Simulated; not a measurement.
Polarisabilities and homonuclear dispersion coefficients (atomic units). Code: a radial shooting solver on a logarithmic mesh with Libxc functionals. Model: scalar-relativistic Kohn-Sham, LDA (Slater exchange, Perdew-Wang correlation), spin-polarised, spherical densities, finite nucleus; open shells are filled with parallel spins first (spin-orbit coupling, left out, can overturn this in heavy ions); Fermi nuclear charge, rms radius of each element as measured or else 0.836 A^(1/3) + 0.57 fm. Response by self-consistent Sternheimer equations with the Hartree and adiabatic LDA kernel, the relativistic mass of each level held fixed and spin-orbit coupling left out. For heavy and open-shell atoms this level of theory can miss by tens of per cent. "Uncoupled" leaves out the induced potential. Quadrupole and octupole values are given only where no p, d or f shell is open.

species      configuration  alpha1 (bohr^3)  alpha1, uncoupled     C6  recommended alpha1
N             [He] 2s2 2p3            8.191              10.18  28.01         7.4 +/- 0.2
Hf+      [Xe] 4f14 5d1 6s2            48.97              90.99  480.7                   -
Rf       [Rn] 5f14 6d2 7s2            101.2              203.9   1222          112 +/- 10
Xe+      [Kr] 4d10 5s2 5p5            18.20              30.27  158.4                   -
Sg2+     [Rn] 5f14 6d3 7s1            21.18              34.84  178.4                   -
Mn            [Ar] 3d5 4s2            65.72              119.0  606.4            68 +/- 9
Fm2+             [Rn] 5f12            9.838              24.27  70.50                   -

Recommended values: Schwerdtfeger and Nagle, table of static dipole polarisabilities (2023 update), measured or computed.

Run times: 7 timed runs behind this took 0.44 to 4.7 s of wall time each (median 3.7 s), on one thread (processor not recorded).
